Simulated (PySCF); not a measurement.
Isomers of C3H12BPSi. Method used: PySCF 2.14.0, PBE0-D3(BJ)/def2-SVP geometry optimisation, gas phase. Energies are electronic, without zero-point or thermal terms, for one conformer each. No frequencies were run at this level. Point groups hold within 0.08 Å.

**Question.** Rank from lowest to highest electronic energy at this level (kJ/mol).
A. `[CH3:1][CH2:2][C@H:3]([SiH3:4])[BH:5][PH2:6]` with C1–C2–C3–Si4 -176°, C2–C3–B5–P6 -146°, C3–B5–P6–H -137° and -35°
B. `[CH3:1][CH2:2][CH2:3][BH:4][PH:5][SiH3:6]` with C1–C2–C3–B4 -65°, C2–C3–B4–P5 149°, C3–B4–P5–Si6 -135°
C. `[BH2:1][PH:2][SiH2:3][CH2:4][CH2:5][CH3:6]` with H–B1–P2–Si3 -46° and 142°, B1–P2–Si3–C4 177°, P2–Si3–C4–C5 172°, Si3–C4–C5–C6 62°
D. `[CH3:1][CH2:2][B:3]([CH3:4])[PH:5][SiH3:6]` with C1–C2–B3–C4 16°, C2–B3–P5–Si6 -124°
E. `[CH3:1][CH:2]([CH3:3])[BH:4][PH:5][SiH3:6]` with C1–C2–B4–P5 129°, C2–B4–P5–Si6 48°

**Answer.** D (0.0), B (48.0), E (52.5), C (60.8), A (71.9).

As drawn, the highest has an Si–C bond, which the lowest lacks. Neighbours about 10 kJ/mol apart or less (CCCBP[SiH3] and CC(C)BP[SiH3]; CC(C)BP[SiH3] and BP[SiH2]CCC) can change places with a better method, another conformer or zero-point energy.

```json
{"SMILES": "CCB(C)P[SiH3]", "E (Eh)": "-776.52636", "E rel (kJ/mol)": "0.0", "dipole (D)": "1.32", "point group": "C1", "A, B, C (MHz)": "3939, 1040, 945.9"}
{"SMILES": "CCCBP[SiH3]", "E (Eh)": "-776.50806", "E rel (kJ/mol)": "48.0", "dipole (D)": "1.10", "point group": "C1", "A, B, C (MHz)": "3565, 978.9, 820.8"}
{"SMILES": "CC(C)BP[SiH3]", "E (Eh)": "-776.50635", "E rel (kJ/mol)": "52.5", "dipole (D)": "0.87", "point group": "C1", "A, B, C (MHz)": "3360, 1177, 975.5"}
{"SMILES": "BP[SiH2]CCC", "E (Eh)": "-776.50320", "E rel (kJ/mol)": "60.8", "dipole (D)": "2.00", "point group": "C1", "A, B, C (MHz)": "6813, 847.1, 791.3"}
{"SMILES": "CC[C@H]([SiH3])BP", "E (Eh)": "-776.49897", "E rel (kJ/mol)": "71.9", "dipole (D)": "0.89", "point group": "C1", "A, B, C (MHz)": "2211, 1428, 926.5"}
```

**Question.** How do the relative energies change in single points at PBE0/pcSseg-1 (no added dispersion term) on the same geometries?

**Answer.** 
```csv
SMILES,PBE0-D3(BJ)/def2-SVP (kJ/mol),PBE0/pcSseg-1 (kJ/mol),shift
CCB(C)P[SiH3],0.0,0.0,0.0
CCCBP[SiH3],48.0,46.8,-1.2
CC(C)BP[SiH3],52.5,52.2,-0.3
BP[SiH2]CCC,60.8,57.4,-3.4
CC[C@H]([SiH3])BP,71.9,71.9,0.0
```

Each column counts from its own lowest isomer. The order is unchanged; the largest shift is 3.4 kJ/mol.

Wall times with 18 atoms in the input: PBE0/pcSseg-1 NMR shielding (5 runs), 20 to 32 s each; PBE0-D3(BJ)/def2-SVP geometry optimisation (5 runs), 50 s to 2.5 min each. They ran on one thread of Arm Neoverse V1 or Intel Xeon 6975P-C (where recorded). The times give a sense of scale, and aren't a controlled comparison. Some hosts were shared with other jobs.
